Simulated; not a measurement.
Results at the PBE0-D4/def2-TZVP geometry: zero-point energy (PBE0-D4/def2-TZVP) 123.5 kJ/mol; ideal-gas entropy at 298 K and 1 bar (rigid rotor, harmonic PBE0-D4/def2-TZVP) 342 J/(mol·K); size of the dipole moment (B3LYP/def2-TZVPP) 2.16 D.

Each molecule was computed in one conformer, which needn't be the lowest.

**Question.** Which molecule gave them?
A. `C[SiH]C#N`•
B. `C=C[Si](F)Cl`•
C. `[F][AlH]`•
D. `O[Si]([SiH3])Cl`•

**Answer.** B. The others give `C[SiH]C#N`•: 138.4, 317, 4.09; `O[Si]([SiH3])Cl`•: 106.2, 359, 0.91; `[F][AlH]`•: 19.0, 246, 1.62.

B3LYP here is the variant with VWN-RPA as its local correlation; programs differ in this.

Wall times of runs on species here: PBE0-D4/def2-TZVP vibrational analysis (4 runs), 4.2 s to 1.9 min each. They ran on 2 to 4 threads of various AMD EPYC, Arm Neoverse and Intel Xeon processors (where recorded). Some shared hosts; development build.
